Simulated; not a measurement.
Reactions of BFH6OSi2, SMILES `FBO[SiH2][SiH3]`.

Computed with an electronic-structure code on PBE0-D4/def2-TZVP structures; ΔE is electronic, products minus reactants. CCSD(T)/CBS adds triple-zeta CCSD(T) − MP2 to the extrapolated MP2 energy (def2 sets, frozen cores). This one scheme is used for every species. Functionals use def2-TZVPP. For Br, Ge, Se outer-core shells are correlated without core-valence functions, which leaves a few kJ/mol of doubt a bond. Scalar relativity is left out up to krypton. One conformer a species, not always the lowest.

```json
{"reaction": "`FBO[SiH2][SiH3]` + H₂Se → `[SiH3][SiH2][SeH]` + `OBF`", "PBE0-D4 (kJ/mol)": "6", "PBE-D4 (kJ/mol)": "4", "r2SCAN-D4 (kJ/mol)": "15"}
{"reaction": "`FBO[SiH2][SiH3]` + CH₃SH → `CS[SiH3]` + `FBO[SiH3]`", "PBE0-D4 (kJ/mol)": "-51", "PBE-D4 (kJ/mol)": "-47", "r2SCAN-D4 (kJ/mol)": "-55"}
{"reaction": "`FBO[SiH2][SiH3]` + `O[SiH2]O[SiH2]F` → `O[SiH2]OBF` + `F[SiH2]O[SiH2][SiH3]`", "PBE0-D4 (kJ/mol)": "4", "PBE-D4 (kJ/mol)": "4", "r2SCAN-D4 (kJ/mol)": "4"}
{"reaction": "`FBO[SiH2][SiH3]` + `O[SiH2]S` → `[SiH3][SiH2]O[SiH2]S` + `OBF`", "PBE0-D4 (kJ/mol)": "-19", "PBE-D4 (kJ/mol)": "-18", "r2SCAN-D4 (kJ/mol)": "-16"}
{"reaction": "`FBO[SiH2][SiH3]` + HBr → `FBBr` + `O[SiH2][SiH3]`", "PBE0-D4 (kJ/mol)": "66", "PBE-D4 (kJ/mol)": "62", "r2SCAN-D4 (kJ/mol)": "68"}
{"reaction": "`FBO[SiH2][SiH3]` + `CBCl` → `FBBCl` + `CO[SiH2][SiH3]`", "PBE0-D4 (kJ/mol)": "286", "PBE-D4 (kJ/mol)": "281", "r2SCAN-D4 (kJ/mol)": "296"}
{"reaction": "`FBO[SiH2][SiH3]` + `[Cl][GeH2][Cl]` → `[SiH3][SiH2]OBCl` + `[F][GeH2][Cl]`", "PBE0-D4 (kJ/mol)": "72", "PBE-D4 (kJ/mol)": "67", "r2SCAN-D4 (kJ/mol)": "70"}
{"reaction": "`FBO[SiH2][SiH3]` + `F[SiH2]NC[SiH3]` → `F[SiH2]N[SiH2][SiH3]` + `FBOC[SiH3]`", "PBE0-D4 (kJ/mol)": "43", "PBE-D4 (kJ/mol)": "41", "r2SCAN-D4 (kJ/mol)": "43"}
{"reaction": "`FBO[SiH2][SiH3]` + `C#CC=O` → `C#CC(=O)[SiH3]` + `FBO[SiH3]`", "PBE0-D4 (kJ/mol)": "23", "PBE-D4 (kJ/mol)": "22", "r2SCAN-D4 (kJ/mol)": "17"}
{"reaction": "`FBO[SiH2][SiH3]` + `O[SiH2]S` → `O[SiH2]SBF` + `O[SiH2][SiH3]`", "PBE0-D4 (kJ/mol)": "73", "PBE-D4 (kJ/mol)": "68", "r2SCAN-D4 (kJ/mol)": "76"}
```

Question: Give the CCSD(T)/CBS values in the same order. (An estimate is asked.)

Answer: Computed: 15, -59, 5, -17, 69, 290, 71, 44, 13, 79 kJ/mol.

Largest T1 diagnostic: 0.016, for `C#CC=O`.

Wall times of runs on species here (2 to 13 atoms): PBE-D4/def2-TZVPP single point (27 runs), 0.4 to 4 s each on 2 to 4 threads; PBE0-D4/def2-TZVPP single point (27 runs), 0.35 to 6 s each on 2 to 4 threads; r2SCAN-D4/def2-TZVPP single point (27 runs), 0.65 to 8 s each on 2 to 4 threads; PBE0-D4/def2-TZVP relaxation (27 runs), 2.5 to 95 s each on 2 to 4 threads; CCSD(T)/def2-TZVPP single point (27 runs), 0.89 s to 16 min each on 2 to 4 threads, plus one NVIDIA H100 GPU for 2 of the runs; PBE0-D4/def2-TZVP vibrational analysis (19 runs), 3.5 s to 3 min each on 2 to 4 threads. They ran on various AMD EPYC, Arm Neoverse and Intel Xeon processors (where recorded). Some hosts and some GPUs were shared, and the program was a development build.
